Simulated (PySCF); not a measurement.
PySCF input:

```python
from pyscf import gto, scf, dft

mol = gto.M(
    atom='''
    Al   -0.00000000   -0.00000000   -0.12227900
    H     0.00000000    0.00000000    1.58962694
    ''',
    basis='def2-tzvpd',
    charge=-1,
    spin=1,
    symmetry='C2v',
    verbose=4,
)

mf = dft.UKS(mol, xc='pw6b95').density_fit(auxbasis='def2-universal-jkfit')
mf.grids.level = 3
mf.conv_tol = 1e-9
mf.max_cycle = 100
mf.max_memory = 1500
mf.kernel()
if not mf.converged:
    mf = mf.newton()
    mf.kernel(mf.make_rdm1())
mf.analyze()
```

**Question.** What final total energy does it print?

**Answer.** -243.20799 Eh (PW6B95/def2-TZVPD).
